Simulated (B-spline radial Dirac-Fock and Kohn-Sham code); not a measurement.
## Radiative decay of the 3p3/2 hole in Fr⁶⁺

System: Fr⁶⁺ in the configuration [Xe] 4f14 5d10 6s2 6p1.

Calculated with a radial B-spline solver, using independent-particle radiative and Coulomb Auger rates from relativistic LDA hole-state orbitals, with Dirac-Fock energies.

```
      line  multipole  energy (eV)  rate (s⁻¹)  share (%)
     M3-M4         E1        531.6    2.19e+11      0.147
     M3-M5         E1        666.8    4.11e+12       2.75
     M3-N1         E1       2507.2    2.24e+13       15.1
     M3-N2         E2       2654.7    7.01e+10     0.0470
     M3-N3         E2       2822.7    5.88e+10     0.0394
     M3-N4         E1       3060.7    1.11e+13       7.45
Mγ (M3-N5)         E1       3091.9    8.47e+13       56.8
     M3-N6         E2       3405.3    1.76e+11      0.118
     M3-N7         E2       3412.7    1.04e+12      0.700
     M3-O1         E1       3428.3    5.40e+12       3.62
     M3-O4         E1       3605.2    2.13e+12       1.43
     M3-O5         E1       3610.3    1.65e+13       11.1
     M3-P1         E1       3648.1    1.20e+12      0.808
```

The listed lines hold 100.0 % of the radiative rate. The radiative width is 0.0982 eV in the length form and 0.0975 eV in the velocity form; the two differ because the transition energies are not eigenvalue differences of the potential that gave the orbitals.
